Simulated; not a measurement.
Values are calculated unless marked as measured or tabulated.
All-electron atom: Cf52+ in [Kr] 4d10 (the NIST ground configuration).

Code: a radial shooting solver on a logarithmic mesh with Libxc functionals. Model: scalar-relativistic Kohn-Sham, PBE, spin-unpolarised, spherical densities, point nucleus.

Energy parts (hartree):
| part | energy |
|---|---|
| total | -31053.7673 |
| kinetic | 38111.6459 |
| electron-nucleus | -75226.0778 |
| Hartree | 6482.1955 |
| exchange-correlation | -421.5310 |

Orbitals (lengths in bohr, moments of r in powers of bohr; r(max) is where P^2 peaks):
orbital  occ.  eigenvalue (hartree)      <r>       <r^4>  <1/r>    r(max)
1s          2             -5087.223  0.01236   1.378e-07  139.0  0.007183
2s          2             -1051.985  0.05189  0.00001827  32.76   0.04361
2p          6             -869.5054  0.04936  0.00001794  26.21   0.03807
3s          2             -340.3955   0.1333   0.0006227  12.07    0.1237
3p          6             -290.2437   0.1387   0.0007736  10.26    0.1281
3d         10             -251.9560   0.1264   0.0005923  9.434    0.1050
4s          2             -149.9309   0.2725    0.009760  5.641    0.2663
4p          6             -132.1331   0.2901     0.01283  4.958    0.2841
4d         10             -117.0365   0.2903     0.01360  4.577    0.2807
5s          0             -83.27320   0.4773     0.08665  3.139    0.4874
5p          0             -75.52699   0.5078      0.1123  2.837    0.5216

The highest occupied level is 4d at -3184.7 eV. For comparison, the ionisation energy in NIST's Atomic Spectra Database is 3186 eV (theoretical). In exact Kohn-Sham theory the highest level is minus the ionisation energy, but local and semilocal functionals leave it too shallow, through self-interaction and a potential that decays too fast; potentials with the right tail come closer. The density falls to 0.001 e/bohr^3 at r = 0.84 bohr. Summed over all electrons, <r^2> = 2.088 bohr^2, which gives a Langevin (diamagnetic) susceptibility term of -1.65 x 10^-6 cm^3/mol.

Beside tabulated values, note that scalar-relativistic runs lack spin-orbit coupling.

Timing: the calculation behind this took 0.12 s of wall time on one thread (processor not recorded).
